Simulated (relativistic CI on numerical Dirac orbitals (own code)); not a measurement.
**Forbidden transitions in Mc CX**

Computed by Dirac-Coulomb-Breit CI, separate exchange-only KLI orbitals for each configuration, model QED, unscaled Slater integrals (own radial code, finite nucleus).

Configuration list (outside the closed core 1s2): 2s²2p², 2s2p³, 2p⁴, 2s²2p3s, 2s²2p3p, 2s²2p3d, 2p³3s, 2s2p²3s, 2p³3p, 2s²2p4s, 2p³3d, 2s2p²3p, 2s²2p4p, 2s²3s², 2s²2p4d, 2s²2p4f, 2s2p²3d, 2s²3s3p, 2s²3s3d, 2s²2p5s, 2s²3p², 2s²2p5p, 2s²2p5d, 2s²2p5f, 2s²2p5g, 2s²3p3d, 2s²3d², 2s2p3s², 2s2p²4s, 2s2p3s3p, 2s2p²4p, 2s2p²4d, 2s2p²4f, 2s2p3s3d, 2s2p3p², 2s2p3p3d. Levels of other configurations are missing.

```
λ vac (Å)           Lower              Upper  Type   A (s⁻¹)        gf  Branching (%)
   0.2657  2s²2p² ³P0 [1]   2s2p²4d ³D2 [67]    E2  1.08e+14  5.71e-03            2.5
   0.2676  2s²2p² ³P0 [1]   2s2p²4d ³D2 [60]    E2  5.80e+13  3.12e-03            4.3
   0.2685  2s²2p² ³P0 [1]   2s²2p4f ³F2 [55]    E2  7.88e+13  4.26e-03            3.4
   0.2707  2s²2p² ³P0 [1]   2s²2p4p ³D2 [48]    E2  1.24e+13  6.82e-04            4.7
   0.3215  2s²2p² ³P0 [1]   2s2p²3d ³D2 [35]    E2  3.26e+14  2.52e-02            3.3
   0.3281  2s²2p² ³P0 [1]   2s2p²3d ³D2 [30]    E2  2.03e+14  1.63e-02           10.3
   0.3335  2s²2p² ³P0 [1]   2s²2p3p ³D2 [24]    E2  2.15e+13  1.79e-03            8.3
   0.3730  2s²2p² ³P1 [2]   2s²2p4f ³D3 [59]    E2  8.14e+13  1.19e-02            3.9
   0.3730  2s²2p² ¹D2 [3]   2s²2p4f ³G4 [58]    E2  9.48e+13  1.78e-02            4.5
   0.3734  2s2p³ ³P°2 [4]  2s2p²4f ³F°4 [73]    E2  9.50e+13  1.79e-02            4.5
   0.3753  2s2p³ ¹P°1 [5]  2s2p²4f ³F°3 [74]    E2  7.93e+13  1.17e-02            3.7
   0.5148  2s²2p² ¹D2 [3]   2s²2p3p ³D2 [24]    E2  1.51e+13  3.00e-03            5.8
   0.5151  2s2p³ ³P°2 [4]  2s2p²3p ³P°2 [28]    E2  1.52e+13  3.02e-03            5.9
   0.6116  2s²2p² ³P2 [6]   2s²2p3p ³D2 [64]    E2  2.15e+13  6.02e-03           12.6
   0.6146  2s²2p² ³P1 [2]   2s²2p3p ³D1 [18]    E2  1.57e+13  2.66e-03           38.1
   0.6149  2s²2p² ¹D2 [3]   2s²2p3p ³D1 [18]    E2  1.57e+13  2.67e-03           38.1
   0.9355  2s²2p² ³P1 [2]     2s²2p² ³P2 [6]    M1  8.27e+12  5.43e-03           19.8
   0.9360  2s²2p² ¹D2 [3]     2s²2p² ³P2 [6]    M1  8.33e+12  5.47e-03           19.9
   0.9475  2s²2p² ³P0 [1]     2s²2p² ³P1 [2]    M1  1.08e+13  4.38e-03          100.0
   0.9478  2s2p³ ³P°2 [4]     2s2p³ ⁵S°2 [8]    M1  1.27e+13  8.55e-03            2.8
```

Terms are leading LS components. Brackets give the number of a level in order of energy, since labels repeat. The list gives strong lines, with weight on those to low levels, among the lowest 91 of 791 levels, so that lines to higher ones, which can be the strongest, are missing. Levels whose partners in the same complex of configurations lie outside the list can be far off, and so can their lines. Rates are taken at the computed energies, electric ones in the length gauge.

At this charge energies of transitions that change n are usually good to better than 1 %, and those within a shell (Δn = 0) to a few per cent.

LS names give the leading component of a level, which can be under half, so a name can repeat, a term be missing and a line seem to break the LS rules.

The run behind this took 4.3 s (wall time) on one thread (processor not recorded).
